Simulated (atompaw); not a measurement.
# LDA (PW92) PAW (atompaw) dataset for K (Z = 19), scalar-relativistic all-electron reference.

| Item | Value |
| --- | --- |
| Element | K (Z = 19) |
| Generator | atompaw 4.2.0.5 |
| Type | PAW |
| Functional | LDA (PW92) |
| Relativity | scalar-relativistic |
| Frozen core | [Ne] 3s2 |
| Valence charge | 7 |
| Reference configuration | 3p6 3d0 4s0 4p1 |
| Partial waves | 4s (bound, empty): rc 3.00 bohr; 4s channel at 2.75 Ry: rc 3.00 bohr; 3p (bound): rc 2.00 bohr; 4p (bound): rc 3.00 bohr; 3d (bound, empty): rc 3.00 bohr; 3d channel at 0.45 Ry: rc 3.00 bohr; 4f channel at 0.15 Ry: rc 3.00 bohr |
| Local potential | bessel scheme, radius 2.70 bohr |
| Core correction | smooth core density matched at 2.35 bohr |
| Augmentation charge | sinc compensation charge, radius 2.40 bohr; PAW radius 3.00 bohr; waves and projectors: custom rrkj vanderbiltortho |

All-electron outer shells of the reference configuration (LDA (PW92), scalar-relativistic, ld1.x):

| shell | level (eV) | outermost node (bohr) | outermost maximum (bohr) |
| --- | --- | --- | --- |
| 2p | -281.53 | – | 0.26 |
| 3s | -36.69 | 0.48 | 1.07 |
| 3p | -20.32 | 0.45 | 1.15 |
| 4s | -3.09 | 1.58 | 3.88 |
| 4p | -1.41 | 1.86 | 5.64 |
| 3d | -0.52 | – | 5.71 |

(1) Estimate the cutoffs (Ry, on a coarse ladder) from which the occupation-weighted sum of valence levels, in a spherical-Bessel basis at the reference potential, stays within 10 and 1 mRy of its value at 400 Ry.

(2) What does a ghost test show?

(3) Is the overlap operator S = 1 + Σ q|β⟩⟨β| positive definite (Bessel basis up to 400 Ry)?

(4) Which valence shell sets the plane-wave cutoff?

Answers

(1) 18 Ry and 30 Ry.

(2) No extra level below or beside the all-electron valence levels (s, p, d, f tested).

(3) Yes: its lowest eigenvalue is 0.54 (p channel).

(4) 3p: its level needs 21 Ry to come within 1 mRy, against 6 Ry for 4p.

Cost: the atompaw run behind this took 26 s on one thread (processor not recorded).
